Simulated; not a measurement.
Values are calculated unless marked as measured or tabulated.
Question: Neutral americium: order these configurations by energy. Level of theory: Dirac Kohn-Sham, BLYP, spin-unpolarised, spherical densities, finite nucleus; Fermi nuclear charge, rms radius of each element as measured or else 0.836 A^(1/3) + 0.57 fm (a radial shooting solver on a logarithmic mesh with Libxc functionals). Sub-shells are occupied by j as written (lower j first in brackets). [Rn] 5f(5/2: 5, 7/2: 1) 6d(3/2: 1, 5/2: 0) 7s2; [Rn] 5f(5/2: 5, 7/2: 1) 7s2 7p(1/2: 1, 3/2: 0); [Rn] 5f(5/2: 6, 7/2: 0) 6d(3/2: 1, 5/2: 0) 7s2; [Rn] 5f(5/2: 6, 7/2: 0) 7s2 7p(1/2: 1, 3/2: 0); [Rn] 5f(5/2: 6, 7/2: 1) 7s2.

Answer: From the lowest, in eV above it: [Rn] 5f(5/2: 6, 7/2: 1) 7s2 0.000; [Rn] 5f(5/2: 6, 7/2: 0) 6d(3/2: 1, 5/2: 0) 7s2 1.207; [Rn] 5f(5/2: 6, 7/2: 0) 7s2 7p(1/2: 1, 3/2: 0) 2.323; [Rn] 5f(5/2: 5, 7/2: 1) 6d(3/2: 1, 5/2: 0) 7s2 2.436; [Rn] 5f(5/2: 5, 7/2: 1) 7s2 7p(1/2: 1, 3/2: 0) 3.563.

Cost: 5 timed runs behind this needed 0.27 to 5.5 s of wall time each (median 0.28 s), on one thread (processor not recorded).
